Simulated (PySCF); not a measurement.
Breaking a bond: LiCl, singlet.

Computed with PySCF with CCSD(T) on UHF/aug-cc-pVDZ, 5 core orbitals frozen.

Problem. Relative to R = 2.07 Å, what are the energies at R = 1.60, 1.71, 2.15, 4.46 Å?

Solution. 62.9 mEh at 1.60 Å, 29.7 mEh at 1.71 Å, 1.3 mEh at 2.15 Å, 115.3 mEh at 4.46 Å.

The unrestricted determinant behind UCCSD(T) is spin-contaminated at 5.49 to 7.99 Å (<S²> up to 1.0, against 0.00 for a pure singlet).
